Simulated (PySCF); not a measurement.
Several compounds and their computed core spectra got separated.

Level of theory: PySCF 2.14.0, delta-SCF UKS SCAN, pcX-2 on the ionised atom, pcseg-1 elsewhere, spin-free X2C. Geometries: PBE0-D3(BJ)/def2-SVP; isolated species, one conformer each.

Line lists (1s up to Mg, 2p3/2 beyond, nothing for Ge; areas count atoms within a level, one atom standing for each set equivalent by bonding):
1. C 1s: 290.55 (area 1), 290.67 (area 1), 290.92 (area 1), 292.58 (area 1) eV; F 1s: 692.94 eV
2. C 1s: 290.92 (area 2), 291.06 (area 1), 292.49 (area 1), 294.27 (area 1) eV; O 1s: 537.37 (area 1), 539.33 (area 1) eV
3. N 1s: 404.73 eV; O 1s: 537.05 eV; Si 2p3/2: 107.20 eV
4. C 1s: 293.06 (area 1), 295.89 (area 1) eV; N 1s: 406.15 (area 1), 407.33 (area 1) eV; O 1s: 538.33 eV
5. C 1s: 289.97 (area 2), 290.00 (area 1), 290.08 (area 2), 290.14 (area 1), 290.48 (area 1), 290.60 (area 1) eV
6. C 1s: 291.98 eV; O 1s: 538.98 eV; Si 2p3/2: 107.99 eV; Cl 2p3/2: 206.32 eV

Structures:
A. `CC/C=C\F`
B. `N#CC(N)=O`
C. `C([SiH](O)O)Cl`
D. `N[SiH2][O][GeH3]`
E. `COC(=O)C1CC1`
F. `CCc1ccccc1`

Q: Match each list to its structure.

A: 
- 1 = A: no other candidate has this set of levels. C 1s: 290.55 alkene CH carbon, 290.67 methyl carbon, 290.92 allylic carbon, 292.58 vinylic C–F carbon; F 1s: 692.94 vinyl fluorine.
- 2 = E: no other candidate has this set of levels. C 1s: 290.92 three-membered-ring carbon (×2), 291.06 sp3 carbon next to a carbonyl, 292.49 methoxy carbon, 294.27 ester carbonyl carbon; O 1s: 537.37 ester carbonyl oxygen, 539.33 ester single-bonded oxygen.
- 3 = D: no other candidate has this set of levels. N 1s: 404.73 silicon-bound nitrogen; O 1s: 537.05 oxygen bonded to Ge and Si; Si 2p3/2: 107.20 oxygen-bound silicon.
- 4 = B: no other candidate has this set of levels. C 1s: 293.06 nitrile carbon, 295.89 amide carbonyl carbon; N 1s: 406.15 nitrile nitrogen, 407.33 amide nitrogen; O 1s: 538.33 amide oxygen.
- 5 = F: no other candidate has this set of levels. C 1s: 289.97 aromatic CH carbon (×2), 290.00 aromatic CH carbon, 290.08 aromatic CH carbon (×2), 290.14 substituted aromatic carbon, 290.48 methyl carbon, 290.60 benzylic-type carbon.
- 6 = C: no other candidate has this set of levels. C 1s: 291.98 sp3 C–Cl carbon; O 1s: 538.98 silanol oxygen (×2); Si 2p3/2: 107.99 oxygen-bound silicon; Cl 2p3/2: 206.32 alkyl chlorine.

The 2p values add to the ΔSCF energy of one spin-free hole a correction within the shell (spin–orbit coupling, ligand field). 1 of these hole states is spin-contaminated (⟨S²⟩ 0.85, against 0.75; counted from 0.85) and less certain.

Timing: 6 timed runs behind this (inputs of 7 to 18 atoms) needed 20 to 95 s of wall time each (median 40 s), on one thread of Arm Neoverse V1 (where recorded). Some hosts were shared, so the times are rough.
